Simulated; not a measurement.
Results of a calculation; reference values are marked as such.
Dispersion coefficients C6 (hartree bohr^6) between ground-configuration atoms and ions, from the Casimir-Polder integral (3/pi) of alpha_A(iw) alpha_B(iw). Level of theory: scalar-relativistic Kohn-Sham, LB94 model potential, spin-unpolarised, spherical densities, finite nucleus; Fermi nuclear charge, rms radius of each element as measured or else 0.836 A^(1/3) + 0.57 fm (a radial shooting solver on a logarithmic mesh with Libxc functionals). Response by self-consistent Sternheimer equations with the Hartree and adiabatic LDA kernel, the relativistic mass of each level held fixed and spin-orbit coupling left out. For heavy and open-shell atoms this level of theory can miss by tens of per cent.

| C6 | Cl2+ | Cr | B | Lr+ | Sb3+ | Ir+ | Ge2+ |
|---|---|---|---|---|---|---|---|
| Cl2+ | 21.29 |  |  |  |  |  |  |
| Cr | 75.54 | 375.8 |  |  |  |  |  |
| B | 41.35 | 189.0 | 98.58 |  |  |  |  |
| Lr+ | 83.28 | 357.4 | 186.8 | 363.2 |  |  |  |
| Sb3+ | 30.03 | 110.1 | 59.36 | 120.1 | 42.96 |  |  |
| Ir+ | 58.48 | 227.7 | 121.7 | 241.3 | 83.56 | 164.9 |  |
| Ge2+ | 25.94 | 100.1 | 53.82 | 106.7 | 37.03 | 73.03 | 32.40 |

Static polarisabilities (bohr^3): Cl2+ ([Ne] 3s2 3p3) 5.931, Cr ([Ar] 3d5 4s1) 51.65, B ([He] 2s2 2p1) 21.00, Lr+ ([Rn] 5f14 7s2) 37.84, Sb3+ ([Kr] 4d10 5s2) 9.200, Ir+ ([Xe] 4f14 5d7 6s1) 20.97, Ge2+ ([Ar] 3d10 4s2) 8.855. The combination rule 2 Ca Cb / ((alpha_b/alpha_a) Ca + (alpha_a/alpha_b) Cb) gives 25.80 for Cl2+-Ge2+, against 25.94 from the integral.

Time and hardware: 7 timed runs behind this took 0.3 to 2.4 s of wall time each (median 0.83 s), on one thread (processor not recorded).
